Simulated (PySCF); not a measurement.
**A parent and its derivatives**

Computed, not measured: PySCF 2.14.0, density-fitted response routines, TDDFT PBE0/def2-SVPD, vertical, gas phase, core orbitals frozen in the response. Geometries: GFN2-xTB; one conformer of each isolated species. Triplets are in the Tamm–Dancoff approximation. 'Strongest' means the level of largest summed f among the lowest 8 singlets; it needn't be the same kind of state in each.

Parent: `[SiH3]c1ccc(Cl)cn1`, with lowest singlet excitation energy 4.48 eV, HOMO energy -7.53 eV, oscillator strength of the strongest level 0.25, S1–T1 gap 0.68 eV. Its spectrum: 4.48 eV (f 0.004); 4.82 eV (f 0.000); 5.21 eV (f 0.082); 5.81 eV (f 0.248); 6.60 eV (f 0.000).

Shifts from the parent:

```json
{"change": "ring CH replaced by N", "SMILES": "[SiH3]c1cnc(Cl)cn1", "Δ S1 (eV)": "-0.56", "Δ HOMO (eV)": "-0.03", "Δ f (strongest)": "+0.03", "Δ S1−T1 (eV)": "+0.01"}
{"change": "ring CH replaced by N", "SMILES": "[SiH3]c1ccc(Cl)nn1", "Δ S1 (eV)": "-1.08", "Δ HOMO (eV)": "+0.49", "Δ f (strongest)": "+0.02", "Δ S1−T1 (eV)": "+0.10"}
```

Question: Predict the same shifts for this change: Cl replaced by F (`Fc1ccc([SiH3])nc1`).

Answer: Δ lowest singlet excitation energy +0.06 eV, Δ HOMO energy 0.00 eV, Δ oscillator strength of the strongest level +0.20, Δ S1–T1 gap +0.04 eV. Spectrum: 273 nm (f 0.003); 247 nm (f 0.000); 230 nm (f 0.068); 201 nm (f 0.124); 180 nm (f 0.000). S1 falls most with ring CH replaced by N (-1.08 eV), and it rises most with Cl replaced by F (+0.06 eV). S1 is simply the lowest singlet of each species and needn't be the same kind of state throughout.

Timing: 4 timed runs behind this (TDDFT PBE0/def2-SVPD; inputs of 13 to 14 atoms) took 68 s to 2.7 min of wall time each, on one thread of Arm Neoverse N1 or Intel Xeon at 2.5 GHz. The hosts were shared with other jobs.
